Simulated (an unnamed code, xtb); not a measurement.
One start relaxed at several levels (xtb for GFN2-xTB, else the unnamed code in def2-TZVP with def2 ECPs; the unnamed code runs restricted): HfCl2(OH)2, start shape: trigonal monopyramidal, O at the apex.

```xyz
7

Hf    -0.2687    -0.7747    -0.4646
O      0.5173     0.8914     1.2891
H      0.6904     0.5131     2.1654
O     -0.4029     1.0964    -2.1821
H     -0.1529     1.9739    -1.8527
Cl    -2.5956    -1.4139     1.1855
Cl     2.2125    -2.2862    -0.1407
```
Charge 0, spin multiplicity 1.

The start has about Cs symmetry, which a relaxation tends to keep; saddle points are then followed down their imaginary modes, and whether a run stops on one can hang on numerical noise. Bonds are judged by distance (1.2 times the sum of covalent radii, 1.32 for bridging hydrogen, 1.5 where pieces are held stiffly; atoms across a flat four-ring of two O, N, S or halogen bridges, and doubly bridged s-block atoms, are not joined).

```tsv
level	first stationary point	lowering from it (kcal/mol)	final structure	point group	Cl–Hf bonds (Å)	Hf–O bonds (Å)	O–H bonds (Å)	lowest mode (cm⁻¹)	rough cost (core-s, shared machine)
GFN2-xTB	first-order saddle, 130i cm⁻¹	1.8	same bonds, four-coordinate with largest angles of 118° and 118°	C2	2.248	1.851	0.963	44	-
PBE	minimum	0.0	same bonds, tetrahedral	C2v	2.369	1.911 to 1.912	0.962	56	400
B3LYP (VWN5)	minimum	0.0	same bonds, tetrahedral	C2v	2.376	1.910	0.955	97	400
```

Spin–orbit coupling is left out, which matters for heavy atoms.
